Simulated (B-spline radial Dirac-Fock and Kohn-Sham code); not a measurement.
## Neutral moscovium: differential elastic cross section for electrons at 326 eV

The computed values come from a radial finite-basis atomic code: relativistic (Dirac) partial waves in the static field of the Dirac-Fock atom with Furness-McCarthy exchange, without polarisation or absorption potentials.

Input file task.json (cfg lists n, l and occupation; rrms is the nuclear radius in fm):

```json
{"items": [{
  "Z": 115,
  "q": 0,
  "cfg": [[1, 0, 2], [2, 0, 2], [2, 1, 6], [3, 0, 2], [3, 1, 6], [3, 2, 10], [4, 0, 2], [4, 1, 6], [4, 2, 10], [4, 3, 14], [5, 0, 2], [5, 1, 6], [5, 2, 10], [5, 3, 14], [6, 0, 2], [6, 1, 6], [6, 2, 10], [7, 0, 2], [7, 1, 3]],
  "A": 290,
  "rrms": 6.1036,
  "do": "elastic",
  "energies": [[326.0, 0]],
  "theta": [0, 10, 20, 30, 40, 50, 60, 70, 80, 90, 100, 110, 120, 130, 140, 150, 160, 170, 180]
}]}
```

Command: `python xray2_run.py task.json out`

```
θ (°)  dσ/dΩ (a₀²/sr)  Sherman function
    0             217             0.000
   10            64.6             0.010
   20            4.52            -0.001
   30           0.880            -0.186
   40            1.86             0.023
   50           0.553             0.187
   60          0.0537            -0.986
   70           0.370            -0.492
   80           0.272            -0.517
   90           0.127            -0.007
  100           0.220             0.427
  110           0.127             0.595
  120          0.0310            -0.443
  130           0.289            -0.281
  140           0.382            -0.196
  150          0.0581            -0.338
  160           0.279             0.091
  170            1.46             0.020
  180            2.21             0.000
```

**Question.** What integrated cross sections go with this distribution?

**Answer.** The total elastic cross section is 22.7 a₀², the first transport cross section 3.74 a₀² and the second, weighted with (3/2) sin²θ, 4.41 a₀². The mean deflection is ⟨1 − cos θ⟩ = 0.165, and 6.3 % of the collisions scatter beyond 90°.

On this grid of angles the cross section has minima near 30°, 60°, 90°, 120°, 150°, from interference among the few low partial waves with large phase shifts.

Phase shifts modulo π (rad) for κ = −1 to −5: -0.105, 0.234, 0.790, 1.024, 0.838.
